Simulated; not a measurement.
SnHEt3 (C6H16Sn). Charge 0, multiplicity 1. Geometry r2SCAN-D4/def2-SVP.

```
atom   x (Å)   y (Å)   z (Å)
 Sn1   0.013  -0.349  -0.067
  H2   0.075  -2.048  -0.402
  C3   0.546   0.740  -1.875
  C4  -0.373   0.444  -3.058
  H5   1.593   0.489  -2.116
  H6   0.533   1.814  -1.623
  H7  -0.077   1.008  -3.960
  H8  -0.361  -0.626  -3.328
  H9  -1.421   0.710  -2.841
 C10   1.428   0.101   1.525
 C11   2.869  -0.271   1.181
 H12   1.089  -0.430   2.431
 H13   1.339   1.179   1.743
 H14   3.563  -0.032   2.005
 H15   2.974  -1.349   0.971
 H16   3.231   0.268   0.290
 C17  -2.009   0.164   0.555
 C18  -2.482  -0.607   1.785
 H19  -2.677  -0.016  -0.305
 H20  -2.026   1.253   0.739
 H21  -3.509  -0.327   2.076
 H22  -2.481  -1.696   1.611
 H23  -1.838  -0.419   2.660
```

In the def2 sets Sn takes a core potential; there is no spin–orbit coupling. HSE06 is defined as in plane-wave codes, on full-range PBE exchange.

(1) Estimate the orbital energies around the gap (eV) with PBE-D4/def2-TZVP, BLYP-D4/def2-TZVP, r2SCAN-D4/def2-TZVP, PBE0-D4/def2-SVP, HSE06-D4/def2-TZVP.

## Answers

(1) 
```json
{"orbital": "HOMO−9", "PBE-D4/def2-TZVP": "-9.35", "BLYP-D4/def2-TZVP": "-9.24", "r2SCAN-D4/def2-TZVP": "-9.70", "PBE0-D4/def2-SVP": "-10.80", "HSE06-D4/def2-TZVP": "-10.42"}
{"orbital": "HOMO−8", "PBE-D4/def2-TZVP": "-8.87", "BLYP-D4/def2-TZVP": "-8.75", "r2SCAN-D4/def2-TZVP": "-9.20", "PBE0-D4/def2-SVP": "-10.30", "HSE06-D4/def2-TZVP": "-9.91"}
{"orbital": "HOMO−7", "PBE-D4/def2-TZVP": "-8.87", "BLYP-D4/def2-TZVP": "-8.75", "r2SCAN-D4/def2-TZVP": "-9.20", "PBE0-D4/def2-SVP": "-10.30", "HSE06-D4/def2-TZVP": "-9.91"}
{"orbital": "HOMO−6", "PBE-D4/def2-TZVP": "-8.85", "BLYP-D4/def2-TZVP": "-8.75", "r2SCAN-D4/def2-TZVP": "-9.19", "PBE0-D4/def2-SVP": "-10.28", "HSE06-D4/def2-TZVP": "-9.90"}
{"orbital": "HOMO−5", "PBE-D4/def2-TZVP": "-8.33", "BLYP-D4/def2-TZVP": "-8.28", "r2SCAN-D4/def2-TZVP": "-8.66", "PBE0-D4/def2-SVP": "-9.73", "HSE06-D4/def2-TZVP": "-9.37"}
{"orbital": "HOMO−4", "PBE-D4/def2-TZVP": "-8.14", "BLYP-D4/def2-TZVP": "-8.09", "r2SCAN-D4/def2-TZVP": "-8.47", "PBE0-D4/def2-SVP": "-9.52", "HSE06-D4/def2-TZVP": "-9.17"}
{"orbital": "HOMO−3", "PBE-D4/def2-TZVP": "-8.14", "BLYP-D4/def2-TZVP": "-8.09", "r2SCAN-D4/def2-TZVP": "-8.47", "PBE0-D4/def2-SVP": "-9.52", "HSE06-D4/def2-TZVP": "-9.17"}
{"orbital": "HOMO−2", "PBE-D4/def2-TZVP": "-6.72", "BLYP-D4/def2-TZVP": "-6.63", "r2SCAN-D4/def2-TZVP": "-6.99", "PBE0-D4/def2-SVP": "-7.88", "HSE06-D4/def2-TZVP": "-7.52"}
{"orbital": "HOMO−1", "PBE-D4/def2-TZVP": "-6.03", "BLYP-D4/def2-TZVP": "-5.90", "r2SCAN-D4/def2-TZVP": "-6.24", "PBE0-D4/def2-SVP": "-7.16", "HSE06-D4/def2-TZVP": "-6.77"}
{"orbital": "HOMO", "PBE-D4/def2-TZVP": "-6.03", "BLYP-D4/def2-TZVP": "-5.90", "r2SCAN-D4/def2-TZVP": "-6.24", "PBE0-D4/def2-SVP": "-7.15", "HSE06-D4/def2-TZVP": "-6.77"}
{"orbital": "LUMO", "PBE-D4/def2-TZVP": "-0.09", "BLYP-D4/def2-TZVP": "-0.07", "r2SCAN-D4/def2-TZVP": "0.39", "PBE0-D4/def2-SVP": "1.27", "HSE06-D4/def2-TZVP": "0.36"}
{"orbital": "LUMO+1", "PBE-D4/def2-TZVP": "-0.02", "BLYP-D4/def2-TZVP": "0.05", "r2SCAN-D4/def2-TZVP": "0.47", "PBE0-D4/def2-SVP": "1.30", "HSE06-D4/def2-TZVP": "0.36"}
{"orbital": "LUMO+2", "PBE-D4/def2-TZVP": "-0.01", "BLYP-D4/def2-TZVP": "0.05", "r2SCAN-D4/def2-TZVP": "0.47", "PBE0-D4/def2-SVP": "1.30", "HSE06-D4/def2-TZVP": "0.38"}
{"orbital": "LUMO+3", "PBE-D4/def2-TZVP": "0.68", "BLYP-D4/def2-TZVP": "0.69", "r2SCAN-D4/def2-TZVP": "1.26", "PBE0-D4/def2-SVP": "2.23", "HSE06-D4/def2-TZVP": "1.13"}
{"orbital": "LUMO+4", "PBE-D4/def2-TZVP": "1.02", "BLYP-D4/def2-TZVP": "1.06", "r2SCAN-D4/def2-TZVP": "1.65", "PBE0-D4/def2-SVP": "2.29", "HSE06-D4/def2-TZVP": "1.49"}
{"orbital": "LUMO+5", "PBE-D4/def2-TZVP": "1.47", "BLYP-D4/def2-TZVP": "1.53", "r2SCAN-D4/def2-TZVP": "2.08", "PBE0-D4/def2-SVP": "2.96", "HSE06-D4/def2-TZVP": "1.94"}
```

Run times: 5 timed runs behind this (inputs of 23 atoms) took 2.9 to 8.5 s of wall time each (median 7 s), on one NVIDIA H100 GPU, with 2 threads of AMD EPYC 7R13. Among them: PBE0-D4/def2-SVP single point, 2.9 s; BLYP-D4/def2-TZVP single point, 5.5 s; PBE-D4/def2-TZVP single point, 7 s; r2SCAN-D4/def2-TZVP single point, 8 s. Launch command: `dft run in.yaml --threads 2 --pin off --events-out ev --progress --plain --max-ram 32768MiB --backend cuda --devices 0, --max-vram 18GiB`. Each time covers all that its run computed. The hosts and some GPUs were shared with other jobs. The program was a development build.
